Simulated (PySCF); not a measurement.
Excitations are Tamm–Dancoff values on a coarser integration grid. The basis has no diffuse functions, so Rydberg states are missing or too high.

**ortho-carborane (charge 0, multiplicity 1)**

The numbers are results of PySCF with CAM-B3LYP-D3(BJ)/def2-SVP // B3LYP-D3(BJ)/def2-SVP, not measurements.

- HOMO: -10.25 eV
- dipole moment: 4.40 D
- LUMO: 0.81 eV
- HOMO–LUMO gap: 11.06 eV
- S1 excitation (TDA): 7.61 eV
- S1 oscillator strength: 0.000
- T1 excitation (TDA): 7.18 eV
- S1–T1 gap (TDA): 0.43 eV
- vertical ionisation energy (Delta-SCF): 10.80 eV
- adiabatic ionisation energy (no zero-point term): 10.26 eV
- hole reorganisation energy (four-point): 27.81 kcal/mol
- total energy: -331.6250 Ha
- cost: around 14 core-minutes (rough)

Bonds (Å): C1–C2 1.619, C1–B5 1.715, C1–B6 1.715, C1–B7 1.695, C1–B12 1.695, C1–H13 1.088, C2–B5 1.715, C2–B6 1.715, C2–B10 1.694, C2–B11 1.694, C2–H14 1.088, B3–B4 1.791, B3–B7 1.778, B3–B8 1.782, B3–B9 1.791, B3–B12 1.778, B3–H15 1.197, B4–B6 1.766, B4–B7 1.781, B4–B8 1.791, B4–B11 1.781, B4–H16 1.197, B5–B9 1.766, B5–B10 1.778, B5–B12 1.778, B5–H17 1.192, B6–B7 1.778, B6–B11 1.778, B6–H18 1.192, B7–B12 1.782, B7–H19 1.194, B8–B9 1.791, B8–B10 1.778, B8–B11 1.778, B8–H20 1.197, B9–B10 1.781, B9–B12 1.781, B9–H21 1.197, B10–B11 1.782, B10–H22 1.194, B11–H23 1.194, B12–H24 1.194. Angles (°): C2–C1–B5 61.8, C2–C1–B6 61.8, C2–C1–B7 111.8, C2–C1–B12 111.8, C2–C1–H13 116.3, B5–C1–B6 115.8, B5–C1–B7 115.8, B5–C1–B12 62.9, B5–C1–H13 115.3, B6–C1–B7 62.9, B6–C1–B12 115.8, B6–C1–H13 115.3, B7–C1–B12 63.4, B7–C1–H13 121.4, B12–C1–H13 121.4, C1–C2–B5 61.8, C1–C2–B6 61.8, C1–C2–B10 111.8, C1–C2–B11 111.8, C1–C2–H14 116.3, B5–C2–B6 115.9, B5–C2–B10 62.9, B5–C2–B11 115.8, B5–C2–H14 115.3, B6–C2–B10 115.8, B6–C2–B11 62.9, B6–C2–H14 115.3, B10–C2–B11 63.5, B10–C2–H14 121.4, B11–C2–H14 121.4, B4–B3–B7 59.9, B4–B3–B8 60.2, B4–B3–B9 108.4, B4–B3–B12 108.1, B4–B3–H15 122.0, B7–B3–B8 108.0, B7–B3–B9 108.1, B7–B3–B12 60.1, B7–B3–H15 120.7, B8–B3–B9 60.2, B8–B3–B12 108.0, B8–B3–H15 123.0, B9–B3–B12 59.9, B9–B3–H15 122.0, B12–B3–H15 120.7, B3–B4–B6 107.9, B3–B4–B7 59.7, B3–B4–B8 59.7, B3–B4–B11 107.4, B3–B4–H16 123.4, B6–B4–B7 60.2, B6–B4–B8 107.9, B6–B4–B11 60.2, B6–B4–H16 119.8, B7–B4–B8 107.4, B7–B4–B11 107.8, B7–B4–H16 121.4, B8–B4–B11 59.7, B8–B4–H16 123.4, B11–B4–H16 121.4, C1–B5–C2 56.3, C1–B5–B9 104.1, C1–B5–B10 103.6, C1–B5–B12 58.0, C1–B5–H17 117.8, C2–B5–B9 104.1, C2–B5–B10 58.0, C2–B5–B12 103.6, C2–B5–H17 117.8, B9–B5–B10 60.4, B9–B5–B12 60.4, B9–B5–H17 132.0, B10–B5–B12 108.1, B10–B5–H17 124.5, B12–B5–H17 124.5, C1–B6–C2 56.3, C1–B6–B4 104.1, C1–B6–B7 58.0, C1–B6–B11 103.6, C1–B6–H18 117.8, C2–B6–B4 104.1, C2–B6–B7 103.6, C2–B6–B11 58.0, C2–B6–H18 117.8, B4–B6–B7 60.4, B4–B6–B11 60.4, B4–B6–H18 132.0, B7–B6–B11 108.1, B7–B6–H18 124.5, B11–B6–H18 124.5, C1–B7–B3 103.9, C1–B7–B4 104.2, C1–B7–B6 59.1, C1–B7–B12 58.3, C1–B7–H19 118.2, B3–B7–B4 60.4, B3–B7–B6 108.0, B3–B7–B12 59.9, B3–B7–H19 128.8, B4–B7–B6 59.5, B4–B7–B12 108.4, B4–B7–H19 127.2, B6–B7–B12 108.4, B6–B7–H19 117.8, B12–B7–H19 119.8, B3–B8–B4 60.2, B3–B8–B9 60.2, B3–B8–B10 108.0, B3–B8–B11 108.0, B3–B8–H20 123.0, B4–B8–B9 108.4, B4–B8–B10 108.1, B4–B8–B11 59.9, B4–B8–H20 122.0, B9–B8–B10 59.9, B9–B8–B11 108.1, B9–B8–H20 122.0, B10–B8–B11 60.1, B10–B8–H20 120.7, B11–B8–H20 120.7, B3–B9–B5 107.9, B3–B9–B8 59.7, B3–B9–B10 107.4, B3–B9–B12 59.7, B3–B9–H21 123.4, B5–B9–B8 107.9, B5–B9–B10 60.2, B5–B9–B12 60.2, B5–B9–H21 119.8, B8–B9–B10 59.7, B8–B9–B12 107.4, B8–B9–H21 123.4, B10–B9–B12 107.8, B10–B9–H21 121.4, B12–B9–H21 121.4, C2–B10–B5 59.1, C2–B10–B8 103.9, C2–B10–B9 104.2, C2–B10–B11 58.3, C2–B10–H22 118.2, B5–B10–B8 108.0, B5–B10–B9 59.5, B5–B10–B11 108.4, B5–B10–H22 117.8, B8–B10–B9 60.4, B8–B10–B11 59.9, B8–B10–H22 128.8, B9–B10–B11 108.4, B9–B10–H22 127.2, B11–B10–H22 119.8, C2–B11–B4 104.2, C2–B11–B6 59.1, C2–B11–B8 103.9, C2–B11–B10 58.3, C2–B11–H23 118.2, B4–B11–B6 59.5, B4–B11–B8 60.4, B4–B11–B10 108.4, B4–B11–H23 127.2, B6–B11–B8 108.0, B6–B11–B10 108.4, B6–B11–H23 117.8, B8–B11–B10 59.9, B8–B11–H23 128.8, B10–B11–H23 119.8, C1–B12–B3 103.9, C1–B12–B5 59.1, C1–B12–B7 58.3, C1–B12–B9 104.3, C1–B12–H24 118.2, B3–B12–B5 108.0, B3–B12–B7 59.9, B3–B12–B9 60.4, B3–B12–H24 128.8, B5–B12–B7 108.4, B5–B12–B9 59.5, B5–B12–H24 117.8, B7–B12–B9 108.4, B7–B12–H24 119.8, B9–B12–H24 127.2.
Charge 0, spin multiplicity 1.
